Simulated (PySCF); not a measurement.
Here is a job for PySCF.
```python
from pyscf import gto, scf, dft

mol = gto.Mole()
mol.atom = '''
    Se    0.09953013    0.11985247    0.83385844
    Cl    1.01690937    1.22996103   -0.75042855
    Cl   -1.21596964   -1.46966598   -0.91728834
'''
mol.basis = 'def2-qzvpp'
mol.charge = -1
mol.spin = 1
mol.verbose = 4
mol.build()

mf = dft.UKS(mol)
mf.xc = 'b3lyp'
mf = mf.density_fit(auxbasis='def2-universal-jkfit')
mf.kernel()
```

Q: What does this run give for the nuclear repulsion energy, number of basis functions, HOMO energy, total energy, <S^2>?

A: 
```yaml
nuclear_repulsion_energy: 299.4864 Eh
number_of_basis_functions: 229
HOMO energy: -0.73 eV
total_energy: -3322.2064 Eh
"<S^2>": 0.753
```

These values belong to the state on which the SCF converged, which isn't shown to be the lowest.

Q: Roughly what does it cost on one core?

A: very roughly 20 core-seconds.
